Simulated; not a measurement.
Results of a calculation; reference values are marked as such.
Kinetic energies: the exact non-interacting value of the Kohn-Sham orbitals and orbital-free approximations, as 100 (|E| - |E exact|)/|E exact|, negative where the magnitude is too small. Species: Li+ [He]; Cn [Rn] 5f14 6d10 7s2. Level of theory: non-relativistic Kohn-Sham, exchange-only PBE, spin-polarised, spherical densities, point nucleus (a radial shooting solver on a logarithmic mesh with Libxc functionals). Every spin shell is full or empty, so the densities are truly spherical. Functionals are evaluated on that one density, not self-consistently.

functional,Li+,Cn
exact (hartree),7.21268,40935.6
Thomas-Fermi,-10.06,-4.13
von Weizsacker,0.00,-68.40
TF + vW,+89.94,+27.46
TF + vW/9,+1.05,-0.62
LC94,+0.68,+0.04
APBEK,+0.58,+0.05
revAPBEK,+1.47,+0.17
Thakkar,+0.95,-0.86
Pearson,-3.82,-0.74
LKT,+60.31,+14.03
PG1,+52.75,+10.90
DePristo-Kress,+0.94,-0.20
Ernzerhof,+4.52,-0.45

Time and hardware: of two timed runs behind this, the shorter needed 0.05 s of wall time and the longer 0.33 s, on one thread (processor not recorded).
